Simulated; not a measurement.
The numbers below are computed, except where a source is named.
U IV, 89 electrons, occupied as [Rn] 5f2 7p1 (not the ground configuration).

Code: a radial shooting solver on a logarithmic mesh with Libxc functionals. Model: scalar-relativistic Kohn-Sham, LDA (Slater exchange, Perdew-Wang correlation), spin-polarised, spherical densities, finite nucleus; open shells are filled with parallel spins first (spin-orbit coupling, left out, can overturn this in heavy ions); Fermi nuclear charge, rms radius 5.8571 fm.

Energy parts (hartree):
| part | energy |
|---|---|
| total | -27945.7160 |
| kinetic | 32808.4983 |
| electron-nucleus | -70605.0906 |
| Hartree | 10307.6695 |
| exchange-correlation | -456.7931 |

Orbitals (lengths in bohr, moments of r in powers of bohr):
orbital,occ.,eigenvalue (hartree),<r>
1s up,1,-4257.962,0.01367
1s down,1,-4257.961,0.01367
2s up,1,-797.2319,0.05737
2s down,1,-797.2313,0.05737
2p up,3,-663.3512,0.05341
2p down,3,-663.3506,0.05341
3s up,1,-202.1628,0.1480
3s down,1,-202.1556,0.1480
3p up,3,-164.9754,0.1522
3p down,3,-164.9680,0.1522
3d up,5,-132.5266,0.1384
3d down,5,-132.5206,0.1384
4s up,1,-52.34010,0.3205
4s down,1,-52.33450,0.3205
4p up,3,-40.18084,0.3452
4p down,3,-40.17562,0.3452
4d up,5,-27.89669,0.3582
4d down,5,-27.89100,0.3582
4f up,7,-14.86846,0.3546
4f down,7,-14.86057,0.3546
5s up,1,-12.54392,0.6669
5s down,1,-12.51834,0.6663
5p up,3,-8.76971,0.7506
5p down,3,-8.73701,0.7498
5d up,5,-4.78764,0.8805
5d down,5,-4.74732,0.8793
5f up,2,-1.21559,1.333
5f down,0,-1.17216,1.339
6s up,1,-2.84708,1.442
6s down,1,-2.80402,1.446
6p up,3,-1.89087,1.735
6p down,3,-1.85512,1.741
7p up,1,-0.68899,3.831
7p down,0,-0.65295,3.871

The highest occupied level is 7p up at -18.748 eV. The configuration is held as typed, so some empty levels lie below it. The spin density at the nucleus is -7.15 e/bohr^3 (1s -0.25, 2s -0.68, 3s -3.46, 4s 2.71, 5s -17.09, 6s 11.61).

Time and hardware: the calculation behind this took 0.56 s of wall time on one thread (processor not recorded).
